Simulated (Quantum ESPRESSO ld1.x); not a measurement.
The run below uses ld1.x (Quantum ESPRESSO 7.5).

```
 &input
    zed=93.0,
    iswitch=1,
    rel=1,
    dft='RXC-VWN',
    config='[Kr] 4d10 4f14 5s2 5p4',
    verbosity='high',
    prefix='ld1',
    max_out_wfc=37,
    file_charge='ld1.rho',
 /
```

Command: `OMP_NUM_THREADS=1 ld1.x < ld1.in > ld1.out`

Output (excerpt):

```
     Program LD1 v.7.5 starts

     --------------------------- All-electron run ----------------------------

     scalar relativistic calculation

     atomic number is 93.00
     dft =RXC-VWN   lsd =0 sic =0 latt =0  beta=0.20 tr2=1.0E-14
     Exchange-correlation= RXC-VWN
                           (   3   2   0   0   0   0   0)
     mesh =2143 r(mesh) =  99.82319 a.u. xmin = -8.00 dx = 0.00800
     1 Ry =  13.60569312 eV, c = 137.03599908

     n l     nl                  e(Ry)          e(Ha)          e(eV)
     1 0     1S 1( 2.00)   -8749.740925994   -4374.870462997-119046.2899448
     2 0     2S 1( 2.00)   -1687.133236487    -843.566618244 -22954.6170733
     2 1     2P 1( 6.00)   -1407.176047773    -703.588023887 -19145.6054760
     3 0     3S 1( 2.00)    -466.331581278    -233.165790639  -6344.7643884
     3 1     3P 1( 6.00)    -388.701878687    -194.350939344  -5288.5584777
     4 0     4S 1( 2.00)    -156.739711602     -78.369855801  -2132.5524162
     4 1     4P 1( 6.00)    -131.153380686     -65.576690343  -1784.4326497
     3 2     3D 1(10.00)    -322.760035403    -161.380017701  -4391.3739941
     4 2     4D 1(10.00)    -105.914524278     -52.957262139  -1441.0405146
     4 3     4F 1(14.00)     -79.304389675     -39.652194837  -1078.9911892
     5 0     5S 1( 2.00)     -70.351782720     -35.175891360   -957.1847663
     5 1     5P 1( 4.00)     -61.278596625     -30.639298312   -833.7377807

     final scf error:  7.8E-15 reached in  31 iterations

     Etot =  -56772.054733 Ry,  -28386.027367 Ha, -772423.154661 eV

     Ekin =   66981.153689 Ry,   33490.576845 Ha,  911325.022120 eV
     Encl = -140505.042578 Ry,  -70252.521289 Ha,-1911668.491547 eV
     Eh   =   17497.524027 Ry,    8748.762014 Ha,  238065.942329 eV
     Exc  =    -745.689872 Ry,    -372.844936 Ha,  -10145.627564 eV
```

Run on one thread of a shared host, so times are rough (Intel(R) Xeon(R) Processor @ 2.60GHz): 0.63 s of CPU time, 1.7 s wall, 31 iterations on 2143 mesh points.
